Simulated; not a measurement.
Species: Er II. Configuration: [Xe] 4f12 6s1 (the NIST ground configuration). All-electron calculation, Dirac Kohn-Sham, PBE, spin-unpolarised, spherical densities, finite nucleus; open shells fill j = l - 1/2 first; Fermi nuclear charge, rms radius 5.2516 fm. Program: a radial shooting solver on a logarithmic mesh with Libxc functionals.

Unscreened Slater integrals over Kohn-Sham orbitals (eV). Large and small components are both included.

integral,value
"F0(6s1/2,6s1/2)",6.7553
"F0(6s1/2,4f7/2)",8.7938
"G3(6s1/2,4f7/2)",0.33632
"F0(6s1/2,4f5/2)",8.8067
"G3(6s1/2,4f5/2)",0.32009
"F0(6s1/2,5p3/2)",8.3984
"G1(6s1/2,5p3/2)",0.71247
"F0(4f7/2,4f7/2)",30.991
"F2(4f7/2,4f7/2)",14.229
"F4(4f7/2,4f7/2)",8.8378
"F6(4f7/2,4f7/2)",6.3341
"F0(4f7/2,4f5/2)",31.332
"F2(4f7/2,4f5/2)",14.412
"F4(4f7/2,4f5/2)",8.9562
"G2(4f7/2,4f5/2)",14.374
"G4(4f7/2,4f5/2)",8.9338
"G6(4f7/2,4f5/2)",6.4044
"F0(4f7/2,5p3/2)",19.248
"F2(4f7/2,5p3/2)",6.4520
"G2(4f7/2,5p3/2)",3.5163
"G4(4f7/2,5p3/2)",2.6495
"F0(4f5/2,4f5/2)",31.682
"F2(4f5/2,4f5/2)",14.602
"F4(4f5/2,4f5/2)",9.0796
"F0(4f5/2,5p3/2)",19.343
"F2(4f5/2,5p3/2)",6.3960
"G2(4f5/2,5p3/2)",3.4106
"G4(4f5/2,5p3/2)",2.5835
"F0(5p3/2,5p3/2)",16.055
"F2(5p3/2,5p3/2)",8.5890

The calculation behind this needed 0.23 s of wall time on one thread (processor not recorded).
